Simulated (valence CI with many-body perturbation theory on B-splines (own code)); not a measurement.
Sg²³⁺: M1 decay

Calculated by relativistic CI+MBPT: five valence electrons over a frozen Dirac-Fock core [Xe] 4f14 5d10, radial functions for each j: 7 s, 7 p, 7 d, 7 f, 4 g, 2 h, with the one-electron correlation potential Σ1, the two-electron term Σ2, the three-electron term Σ3, Breit, model QED; selected CI, second order for the rest, scaled by the run's own slope (own B-spline code, finite nucleus).

No measured spectrum was set against this ion. As an estimate, terms of the open shell hold to a few per cent of their energy, and close levels can change places; configurations with another count of f electrons can be misplaced by thousands of cm⁻¹. Among the levels kept, up to 1000 cm⁻¹ of a level comes from second order outside the variational space, and about a tenth of that is noise between levels of different J, which matters for small intervals. The start configuration was taken from a lighter ion of the sequence.

Lines 51 to 100 of 120 in falling wavelength, among levels below 261080 cm⁻¹, chosen from the decays that carry over 1 % of a level's rate. Wavelengths and rates use the calculated energies, so an error of 2000 cm⁻¹ moves a line at 252.3 nm by 5 % and its rate by three times that or more. S is in atomic units (e²a₀⁴ for E2 and M2, e²a₀⁶ for E3), for M1 in squared Bohr magnetons. Weak lines are less certain than strong ones. Lines between different terms over intervals too small for the method are left out, as are lines whose strength nearly cancels. Where a level lies close to another of its J and parity, the split of strength between their lines is uncertain.

Levels are named by their leading jj configuration (3d3/2^4 stands for four electrons in 3d with j = 3/2), which in mixed levels can hold well under half, so a name can repeat and another be missing. Letters in brackets count levels of one name in rising energy.

| λ vac (nm) | Upper | Lower | Type | A (s⁻¹) | S (a.u.) |
| --- | --- | --- | --- | --- | --- |
| 252.3 | (5f5/2^2 5f7/2 6s^2) J=3/2 [b] | (5f5/2^3 6s^2) J=5/2 | M1 | 3.17e+02 | 7.55e-01 |
| 251.9 | (5f5/2^2 5f7/2 6s^2) J=11/2 [b] | (5f5/2^2 5f7/2 6s^2) J=11/2 [a] | M1 | 3.82e+01 | 2.72e-01 |
| 251.9 | (5f5/2 5f7/2^2 6s^2) J=7/2 [a] | (5f5/2^2 5f7/2 6s^2) J=7/2 [a] | M1 | 4.55e+02 | 2.16e+00 |
| 251.8 | (5f5/2^2 5f7/2 6s^2) J=5/2 [b] | (5f5/2^3 6s^2) J=5/2 | M1 | 5.20e+02 | 1.85e+00 |
| 243.6 | (5f5/2 5f7/2^2 6s^2) J=7/2 [b] | (5f5/2 5f7/2^2 6s^2) J=7/2 [a] | M1 | 5.21e+01 | 2.23e-01 |
| 241.4 | (5f5/2 5f7/2^2 6s^2) J=9/2 [c] | (5f5/2 5f7/2^2 6s^2) J=9/2 [a] | M1 | 3.36e+02 | 1.75e+00 |
| 238.2 | (5f5/2 5f7/2^2 6s^2) J=7/2 [a] | (5f5/2^2 5f7/2 6s^2) J=5/2 [a] | M1 | 1.46e+03 | 5.83e+00 |
| 236.6 | (5f5/2 5f7/2^2 6s^2) J=5/2 [a] | (5f5/2^2 5f7/2 6s^2) J=7/2 [b] | M1 | 2.01e+02 | 5.92e-01 |
| 234.6 | (5f5/2 5f7/2^2 6s^2) J=13/2 [b] | (5f5/2^2 5f7/2 6s^2) J=11/2 [b] | M1 | 3.11e+02 | 2.09e+00 |
| 233.0 | (5f5/2 5f7/2^2 6s^2) J=15/2 | (5f5/2^2 5f7/2 6s^2) J=13/2 | M1 | 7.55e+02 | 5.67e+00 |
| 229.4 | (5f5/2^2 5f7/2 6s^2) J=7/2 [c] | (5f5/2^2 5f7/2 6s^2) J=7/2 [b] | M1 | 9.61e+01 | 3.44e-01 |
| 225.0 | (5f5/2 5f7/2^2 6s^2) J=9/2 [b] | (5f5/2^2 5f7/2 6s^2) J=7/2 [b] | M1 | 1.21e+03 | 5.13e+00 |
| 223.1 | (5f5/2^2 5f7/2 6s^2) J=9/2 [b] | (5f5/2^2 5f7/2 6s^2) J=11/2 [a] | M1 | 1.42e+01 | 5.83e-02 |
| 221.8 | (5f5/2 5f7/2^2 6s^2) J=11/2 [a] | (5f5/2^2 5f7/2 6s^2) J=13/2 | M1 | 1.29e+02 | 6.24e-01 |
| 220.0 | (5f5/2 5f7/2^2 6s^2) J=3/2 [a] | (5f5/2^2 5f7/2 6s^2) J=3/2 [a] | M1 | 1.77e+03 | 2.79e+00 |
| 219.3 | (5f5/2 5f7/2^2 6s^2) J=3/2 [a] | (5f5/2^2 5f7/2 6s^2) J=5/2 [a] | M1 | 2.72e+02 | 4.26e-01 |
| 218.5 | (5f5/2 5f7/2^2 6s^2) J=3/2 [b] | (5f5/2^2 5f7/2 6s^2) J=5/2 [b] | M1 | 3.10e+02 | 4.79e-01 |
| 218.2 | (5f5/2 5f7/2^2 6s^2) J=3/2 [b] | (5f5/2^2 5f7/2 6s^2) J=3/2 [b] | M1 | 6.70e+02 | 1.03e+00 |
| 218.0 | (5f5/2 5f7/2^2 6s^2) J=3/2 [b] | (5f5/2^2 5f7/2 6s^2) J=1/2 | M1 | 1.17e+03 | 1.79e+00 |
| 216.1 | (5f5/2 5f7/2^2 6s^2) J=9/2 [a] | (5f5/2^2 5f7/2 6s^2) J=9/2 [a] | M1 | 1.43e+03 | 5.37e+00 |
| 205.0 | (5f5/2 5f7/2^2 6s^2) J=7/2 [a] | (5f5/2^2 5f7/2 6s^2) J=9/2 [a] | M1 | 2.60e+01 | 6.65e-02 |
| 204.0 | (5f5/2 5f7/2^2 6s^2) J=13/2 [a] | (5f5/2^2 5f7/2 6s^2) J=11/2 [a] | M1 | 2.45e+03 | 1.08e+01 |
| 199.9 | (5f5/2^2 5f7/2 6s^2) J=9/2 [a] | (5f5/2^3 6s^2) J=9/2 | M1 | 1.09e+03 | 3.24e+00 |
| 197.8 | (5f5/2 5f7/2^2 6s^2) J=5/2 [a] | (5f5/2^2 5f7/2 6s^2) J=7/2 [a] | M1 | 4.47e+02 | 7.70e-01 |
| 196.2 | (5f5/2 5f7/2^2 6s^2) J=5/2 [b] | (5f5/2^2 5f7/2 6s^2) J=5/2 [b] | M1 | 1.32e+03 | 2.23e+00 |
| 196.2 | (5f5/2 5f7/2^2 6s^2) J=11/2 [a] | (5f5/2^2 5f7/2 6s^2) J=9/2 [a] | M1 | 8.72e+02 | 2.93e+00 |
| 196.0 | (5f5/2 5f7/2^2 6s^2) J=5/2 [b] | (5f5/2^2 5f7/2 6s^2) J=3/2 [b] | M1 | 6.44e+02 | 1.08e+00 |
| 195.2 | (5f5/2 5f7/2^2 6s^2) J=13/2 [b] | (5f5/2^2 5f7/2 6s^2) J=15/2 | M1 | 1.36e+02 | 5.25e-01 |
| 192.8 | (5f5/2^2 5f7/2 6s^2) J=7/2 [c] | (5f5/2^2 5f7/2 6s^2) J=7/2 [a] | M1 | 2.19e+01 | 4.66e-02 |
| 190.1 | (5f7/2^3 6s^2) J=15/2 | (5f5/2 5f7/2^2 6s^2) J=13/2 [a] | M1 | 2.09e+03 | 8.50e+00 |
| 189.8 | (5f5/2 5f7/2^2 6s^2) J=5/2 [a] | (5f5/2^2 5f7/2 6s^2) J=3/2 [a] | M1 | 4.71e+02 | 7.16e-01 |
| 189.7 | (5f5/2 5f7/2^2 6s^2) J=9/2 [b] | (5f5/2^2 5f7/2 6s^2) J=7/2 [a] | M1 | 9.27e+01 | 2.35e-01 |
| 189.3 | (5f5/2 5f7/2^2 6s^2) J=5/2 [a] | (5f5/2^2 5f7/2 6s^2) J=5/2 [a] | M1 | 1.80e+02 | 2.71e-01 |
| 185.9 | (5f5/2^2 5f7/2 6s^2) J=1/2 | (5f5/2^3 6s^2) J=3/2 | M1 | 8.49e+02 | 4.05e-01 |
| 185.8 | (5f5/2^2 5f7/2 6s^2) J=3/2 [b] | (5f5/2^3 6s^2) J=3/2 | M1 | 3.25e+01 | 3.09e-02 |
| 185.5 | (5f5/2^2 5f7/2 6s^2) J=5/2 [b] | (5f5/2^3 6s^2) J=3/2 | M1 | 4.75e+02 | 6.75e-01 |
| 183.1 | (5f5/2 5f7/2^2 6s^2) J=17/2 | (5f5/2^2 5f7/2 6s^2) J=15/2 | M1 | 6.75e+02 | 2.77e+00 |
| 178.1 | (5f5/2 5f7/2^2 6s^2) J=9/2 [c] | (5f5/2^2 5f7/2 6s^2) J=9/2 [b] | M1 | 3.38e+02 | 7.08e-01 |
| 172.8 | (5f5/2 5f7/2^2 6s^2) J=1/2 | (5f5/2^2 5f7/2 6s^2) J=3/2 [a] | M1 | 1.59e+02 | 6.08e-02 |
| 169.2 | (5f5/2^2 5f7/2 6s^2) J=7/2 [a] | (5f5/2^3 6s^2) J=9/2 | M1 | 2.42e+02 | 3.47e-01 |
| 168.8 | (5f5/2 5f7/2^2 6s^2) J=5/2 [b] | (5f5/2^2 5f7/2 6s^2) J=7/2 [b] | M1 | 6.16e+02 | 6.59e-01 |
| 168.4 | (5f5/2 5f7/2^2 6s^2) J=11/2 [b] | (5f5/2^2 5f7/2 6s^2) J=13/2 | M1 | 1.26e+02 | 2.68e-01 |
| 168.0 | (5f5/2 5f7/2^2 6s^2) J=9/2 [a] | (5f5/2^2 5f7/2 6s^2) J=11/2 [a] | M1 | 3.14e+02 | 5.51e-01 |
| 163.2 | (5f5/2 5f7/2^2 6s^2) J=9/2 [c] | (5f5/2^2 5f7/2 6s^2) J=11/2 [b] | M1 | 3.78e+02 | 6.09e-01 |
| 158.3 | (5f5/2 5f7/2^2 6s^2) J=13/2 [b] | (5f5/2^2 5f7/2 6s^2) J=13/2 | M1 | 3.12e+02 | 6.43e-01 |
| 155.8 | (5f5/2 5f7/2^2 6s^2) J=7/2 [b] | (5f5/2^2 5f7/2 6s^2) J=5/2 [b] | M1 | 7.58e+02 | 8.49e-01 |
| 155.7 | (5f5/2 5f7/2^2 6s^2) J=11/2 [a] | (5f5/2^2 5f7/2 6s^2) J=11/2 [a] | M1 | 3.19e+02 | 5.36e-01 |
| 154.8 | (5f5/2 5f7/2^2 6s^2) J=3/2 [b] | (5f5/2^2 5f7/2 6s^2) J=5/2 [a] | M1 | 4.71e+02 | 2.59e-01 |
| 154.0 | (5f5/2 5f7/2^2 6s^2) J=7/2 [c] | (5f5/2^2 5f7/2 6s^2) J=9/2 [b] | M1 | 8.85e+02 | 9.58e-01 |
| 153.2 | (5f5/2 5f7/2^2 6s^2) J=11/2 [b] | (5f5/2^2 5f7/2 6s^2) J=9/2 [a] | M1 | 5.64e+01 | 9.03e-02 |

Run time: the calculation behind this took 32 min (wall time) on one thread of Intel Xeon at 2.3 GHz. The host was shared with other jobs, which can slow a run.
